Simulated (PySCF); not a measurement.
**Exercise with solution: entropy of an ideal gas**

In(H)2(F)(NH3) (FH5InN), SMILES N.[F][InH2] (of its parts, which are bonded in the computed structure), neutral, multiplicity 1.

Coordinates come from a B3LYP-D3(BJ)/def2-SVP optimisation. The def2 effective core potentials stand for the cores of In; spin–orbit coupling is left out.

PySCF with B3LYP-D3(BJ)/def2-SVP gives the harmonic wavenumbers 153, 217, 290, 293, 407, 521, 563, 567, 584, 638, 1126, 1601, 1645, 1784, 1789, 3398, 3549, 3603 cm⁻¹ and the rotational temperatures 0.3420, 0.2455, 0.1548 K. The molar mass is 152.86 g/mol, the symmetry number 1, the spin multiplicity 1.

Q: Work out the entropy at 298.15 K and 1 atm in the rigid-rotor, harmonic-oscillator model.

A: 
Translation (Sackur–Tetrode at 1 atm): S = R[1.5 ln M + 2.5 ln T − 1.16487] = 171.5 J/(mol K).
Rotation: q = (√π/σ) T^1.5/√(θA θB θC) = 80000, S = R[ln q + 3/2] = 106.3 J/(mol K).
Vibration: with u = 1.4388 ν/T, each mode gives R[u/(e^u − 1) − ln(1 − e^−u)]:
```json
[
 {"ν (cm⁻¹)": "153", "modes": "1", "u": "0.74", "S (J/(mol K))": "11.02"},
 {"ν (cm⁻¹)": "217", "modes": "1", "u": "1.05", "S (J/(mol K))": "8.30"},
 {"ν (cm⁻¹)": "290", "modes": "1", "u": "1.40", "S (J/(mol K))": "6.17"},
 {"ν (cm⁻¹)": "293", "modes": "1", "u": "1.41", "S (J/(mol K))": "6.09"},
 {"ν (cm⁻¹)": "407", "modes": "1", "u": "1.96", "S (J/(mol K))": "3.92"},
 {"ν (cm⁻¹)": "521", "modes": "1", "u": "2.51", "S (J/(mol K))": "2.54"},
 {"ν (cm⁻¹)": "563", "modes": "1", "u": "2.72", "S (J/(mol K))": "2.17"},
 {"ν (cm⁻¹)": "567", "modes": "1", "u": "2.74", "S (J/(mol K))": "2.13"},
 {"ν (cm⁻¹)": "584", "modes": "1", "u": "2.82", "S (J/(mol K))": "2.00"},
 {"ν (cm⁻¹)": "638", "modes": "1", "u": "3.08", "S (J/(mol K))": "1.63"},
 {"ν (cm⁻¹)": "1126", "modes": "1", "u": "5.43", "S (J/(mol K))": "0.23"},
 {"ν (cm⁻¹)": "1601", "modes": "1", "u": "7.73", "S (J/(mol K))": "0.03"},
 {"ν (cm⁻¹)": "1645", "modes": "1", "u": "7.94", "S (J/(mol K))": "0.03"},
 {"ν (cm⁻¹)": "1784", "modes": "1", "u": "8.61", "S (J/(mol K))": "0.01"},
 {"ν (cm⁻¹)": "1789", "modes": "1", "u": "8.63", "S (J/(mol K))": "0.01"}
]
```
The stiffer modes add less than 0.005 each. Sum 46.3 J/(mol K).
Spin: R ln 1 = 0.0 J/(mol K).
Total 324.1 J/(mol K); the program's own thermochemistry gives 324.1. Translation makes up 53 % and vibration 14 %. Anharmonicity, hindered rotation and orbital degeneracy are left out.
